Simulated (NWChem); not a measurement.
```
                     SMILES    formula  geometry optimised at
-  ------------------------  ---------  ---------------------
A  [N]([Al]([CH3])[OH])=C=O  C2H4AlNO2          PBE0/def2-SVP
B      [OH][In]([PH2])[PH2]    InP2H5O          PBE0/def2-SVP
C                  FB[AsH2]     BAsH3F          PBE0/def2-SVP
D                   C[Te]Cl    CH3ClTe          PBE0/def2-SVP
```

Problem. Rank by dipole moment, lowest first, as NWChem gives it at B3LYP/def2-SVP; def2 core potentials past Kr. Flexible species stand in one conformer each, which need not be the lowest.

Solution. C (0.60 D), A (1.54 D), B (1.94 D), D (2.53 D)
